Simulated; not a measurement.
The numbers below are computed, except where a source is named.
Task: Numerical settings for neutral meitnerium, [Rn] 5f14 6d7 7s2. Level of theory: Dirac Kohn-Sham, PBE, spin-unpolarised, spherical densities, finite nucleus; open shells fill j = l - 1/2 first; Fermi nuclear charge, rms radius 6.02 fm (estimated from 0.836 A^(1/3) + 0.57 fm) (a radial shooting solver on a logarithmic mesh with Libxc functionals). The defaults (mesh step 0.008 in ln r, mesh end at 40 bohr or more with all orbitals vanishing there, Anderson mixing 0.5 over 9 steps, residual threshold near 1e-9 with the energy settled to 1e-9 hartree or 1e-11 of itself, here a cap of 98 iterations) give E = -43950.370 hartree and 6d5/2 at -4.873 eV in 15 iterations. Run on one thread of a shared host, so times are rough (Intel(R) Xeon(R) 6975P-C): 0.2 s of CPU time, 0.2 s wall, 15 iterations on 2440 mesh points. One setting is changed at a time: mesh step in ln r 0.02; mesh step in ln r 0.05; mesh step in ln r 0.005; mesh end (bohr) 2; mesh end (bohr) 20; residual threshold 0.01; residual threshold 1e-05; mixing 2.5; linear mixing, mixing 0.05; linear mixing, mixing 0.2; mixing history 2; iteration cap 5. Which runs fail to converge, and which converge to a wrong energy?

Result: Not converged within the cap: linear mixing, mixing 0.05; iteration cap 5. Settled on a wrong energy, with an occupied level pushed above zero by the early mesh end: mesh end (bohr) 2 (+22.4 hartree). Apart from these: no run marked as converged misses the energy by more than 1 mhartree.
